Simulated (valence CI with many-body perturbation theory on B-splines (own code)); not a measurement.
Hyperfine factors and g values of Lv101+

Computed by relativistic CI+MBPT: five valence electrons over a frozen Dirac-Fock core [Ne], radial functions for each j: 11 s, 11 p, 10 d, 8 f, 5 g, 2 h, with the one-electron correlation potential Σ1 (screened to all orders), the two-electron term Σ2, the three-electron term Σ3, Breit, model QED; selected single and double excitations, second order for the rest, scaled by the run's own slope (own B-spline code, finite nucleus).

The last digits are not significant, and no measured levels were compared; by estimate large intervals hold to a few tenths of a per cent, small ones and those within an open d or f shell to about a per cent. Among the levels kept, up to 4100 cm⁻¹ of a level comes from second order outside the variational space, and about a tenth of that is noise between levels of different J, which matters for small intervals. The start configuration was taken from a lighter ion of the sequence.

A/g_I is the dipole constant over the nuclear g factor μ/I (μ in nuclear magnetons, uniformly magnetised nucleus), B/Q the quadrupole constant per barn. Both hold the static response of the core; the bare values leave it out. Large factors of s and p1/2 electrons are usually good to 5 to 10 %; those of open d and f shells near neutrality can be off by tens of per cent, and small factors of p3/2, d and f electrons come from cancelling terms and can be off by a factor of two or in sign, in half-filled shells by more. B is blank for J = 1/2, where it vanishes, and for nearly pure S terms. Energies count from the lowest level.

Levels are named by their leading jj configuration (3d3/2^4 stands for four electrons in 3d with j = 3/2), which in mixed levels can hold well under half, so a name can repeat and another be missing. Letters in brackets count levels of one name in rising energy.

| Level | E (eV) | g | A/g_I (MHz) | A/g_I bare | B/Q (MHz/b) | B/Q bare |
| --- | --- | --- | --- | --- | --- | --- |
| (3s^2 3p1/2^2 3p3/2) J=3/2 | 0.0 | 1.300 | 1060000 | 1040000 | 2510000 | 2490000 |
| (3s^2 3p1/2^2 3d3/2) J=3/2 | 415.3 | 0.760 | 569000 | 607000 | 472000 | 481000 |
| (3s^2 3p1/2^2 3d5/2) J=5/2 | 1077.9 | 1.167 | 207000 | 217000 | 393000 | 392000 |
| (3s^2 3p1/2 3p3/2^2) J=3/2 | 3643.6 | 1.435 | -7050000 | -6950000 | 57500 | 56900 |
| (3s^2 3p1/2 3p3/2^2) J=5/2 | 3659.5 | 1.159 | 9200000 | 9060000 | 917 | 951 |
| (3s^2 3p1/2 3p3/2^2) J=1/2 | 3689.3 | 0.607 | 4.17e+07 | 4.11e+07 |  |  |
| (3s 3p1/2^2 3p3/2^2) J=5/2 | 3986.2 | 1.411 | 1.78e+07 | 1.75e+07 | 198000 | 196000 |
| (3s 3p1/2^2 3p3/2^2) J=3/2 | 4028.1 | 1.111 | -1.19e+07 | -1.17e+07 | -184000 | -181000 |
| (3s 3p1/2^2 3p3/2^2) J=1/2 | 4039.6 | 1.727 | 7.66e+07 | 7.53e+07 |  |  |
| (3s^2 3p1/2 3p3/2 3d3/2) J=5/2 [a] | 4046.7 | 0.944 | 6890000 | 6810000 | -168000 | -161000 |
| (3s^2 3p1/2 3p3/2 3d3/2) J=1/2 [a] | 4056.7 | 0.369 | 1.55e+07 | 1.53e+07 |  |  |
| (3s^2 3p1/2 3p3/2 3d3/2) J=3/2 [a] | 4057.3 | 0.892 | 7720000 | 7640000 | -1320000 | -1310000 |
| (3s^2 3p1/2 3p3/2 3d3/2) J=7/2 | 4065.0 | 0.974 | 6650000 | 6580000 | 2970000 | 2960000 |
| (3s^2 3p1/2 3p3/2 3d3/2) J=5/2 [b] | 4130.8 | 1.112 | -2210000 | -2150000 | 2670000 | 2650000 |
| (3s^2 3p1/2 3p3/2 3d3/2) J=1/2 [b] | 4156.4 | 1.650 | 2.55e+07 | 2.50e+07 |  |  |
| (3s^2 3p1/2 3p3/2 3d3/2) J=3/2 [b] | 4162.6 | 1.168 | -5250000 | -5150000 | 153000 | 147000 |
| (3s 3p1/2^2 3p3/2 3d3/2) J=5/2 [a] | 4394.0 | 1.201 | 1.44e+07 | 1.42e+07 | 810000 | 800000 |
| (3s 3p1/2^2 3p3/2 3d3/2) J=3/2 [a] | 4396.5 | 1.177 | 3820000 | 3770000 | 131000 | 123000 |
| (3s 3p1/2^2 3p3/2 3d3/2) J=1/2 [a] | 4403.1 | 2.176 | 4.28e+07 | 4.21e+07 |  |  |
| (3s 3p1/2^2 3p3/2 3d3/2) J=7/2 | 4414.0 | 1.172 | 1.33e+07 | 1.31e+07 | 2960000 | 2940000 |
| (3s 3p1/2^2 3p3/2 3d3/2) J=3/2 [b] | 4442.2 | 0.998 | 8920000 | 8790000 | -1210000 | -1200000 |
| (3s 3p1/2^2 3p3/2 3d3/2) J=5/2 [b] | 4448.6 | 0.814 | -926000 | -870000 | 1060000 | 1060000 |
| (3s 3p1/2^2 3p3/2 3d3/2) J=1/2 [b] | 4465.2 | 0.531 | 1.94e+07 | 1.92e+07 |  |  |
| (3s^2 3p1/2 3d3/2^2) J=5/2 | 4496.6 | 0.826 | 1960000 | 1970000 | 779000 | 778000 |
| (3s^2 3p1/2 3d3/2^2) J=1/2 | 4575.7 | 0.610 | 3.96e+07 | 3.90e+07 |  |  |
| (3s^2 3p1/2 3d3/2^2) J=3/2 | 4589.1 | 0.798 | -7140000 | -6980000 | -188000 | -185000 |
| (3s^2 3p1/2 3p3/2 3d5/2) J=7/2 [a] | 4687.0 | 1.282 | -4040000 | -3970000 | 2690000 | 2660000 |
| (3s^2 3p1/2 3p3/2 3d5/2) J=9/2 | 4705.5 | 1.149 | 5110000 | 5050000 | 2900000 | 2870000 |
| (3s^2 3p1/2 3p3/2 3d5/2) J=3/2 [a] | 4711.9 | 1.292 | -7930000 | -7800000 | -1040000 | -1030000 |
| (3s^2 3p1/2 3p3/2 3d5/2) J=5/2 [a] | 4718.1 | 1.071 | 7960000 | 7860000 | -1800000 | -1790000 |
| (3s^2 3p1/2 3p3/2 3d5/2) J=5/2 [b] | 4742.3 | 1.280 | -4710000 | -4630000 | -153000 | -150000 |
| (3s^2 3p1/2 3p3/2 3d5/2) J=7/2 [b] | 4750.5 | 1.115 | 6340000 | 6260000 | -300000 | -295000 |
| (3s^2 3p1/2 3p3/2 3d5/2) J=3/2 [b] | 4767.8 | 0.915 | 1.35e+07 | 1.33e+07 | 259000 | 257000 |
| (3s^2 3p1/2 3p3/2 3d5/2) J=1/2 | 4770.4 | 1.211 | -1.41e+07 | -1.39e+07 |  |  |
| (3s 3p1/2^2 3d3/2^2) J=3/2 | 4820.8 | 0.503 | -1.70e+07 | -1.67e+07 | 2080 | 2510 |
| (3s 3p1/2^2 3d3/2^2) J=5/2 | 4840.2 | 1.007 | 1.81e+07 | 1.79e+07 | -919 | -1120 |
| (3s 3p1/2^2 3d3/2^2) J=1/2 | 4881.0 | 2.020 | 8.85e+07 | 8.70e+07 |  |  |
| (3s 3p1/2^2 3p3/2 3d5/2) J=9/2 | 5026.6 | 1.299 | 1.03e+07 | 1.02e+07 | 2890000 | 2870000 |
| (3s 3p1/2^2 3p3/2 3d5/2) J=5/2 [a] | 5061.1 | 1.328 | 1.66e+07 | 1.63e+07 | -1430000 | -1410000 |
| (3s 3p1/2^2 3p3/2 3d5/2) J=7/2 [a] | 5073.9 | 1.259 | 7270000 | 7160000 | 1050000 | 1040000 |

Cost: the calculation behind this took 2.7 min of wall time on one thread of Arm Neoverse V2. The host was shared, so the time is rough.
